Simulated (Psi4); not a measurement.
C7H7O, charge -1, singlet, at a GFN2-xTB geometry (a state made from the parent by changing its charge) (a gas-phase anion, which may not be bound at this level). Base run: MP2/STO-3G (Psi4 1.11).

Here is a job for Psi4.
```
memory 2 GB

molecule mol {
-1 1
  C    -2.804405   -0.319831   -0.104871
  C    -1.310307   -0.144215   -0.039032
  C    -0.458425   -1.245443    0.021675
  C     0.905664   -1.104561    0.066585
  C     1.549066    0.174619    0.052742
  O     2.801993    0.314018    0.093732
  C     0.642139    1.279914   -0.010335
  C    -0.720418    1.116519   -0.054534
  H    -3.145997   -1.064904    0.617809
  H    -3.123622   -0.655987   -1.097631
  H    -3.313649    0.620976    0.107676
  H    -0.894682   -2.243621    0.035707
  H     1.538188   -1.985400    0.116111
  H     1.066248    2.279063   -0.021667
  H    -1.362308    1.995718   -0.101247
}

set basis sto-3g
set reference rhf

energy('mp2')
print_variables()
```

Q: The base was run again with changes. Order these runs by total energy, lowest first: method = ccsd(t) | method = mp2.5 | method = ccsd | freeze_core = on.

A: method = ccsd(t) (ΔE vs base (kcal/mol) -59.48), method = ccsd (ΔE vs base (kcal/mol) -49.16), method = mp2.5 (ΔE vs base (kcal/mol) -17.16), freeze_core = on (ΔE vs base (kcal/mol) 2.14)

A gas-phase anion may not be bound at this level; its values then depend on the basis.
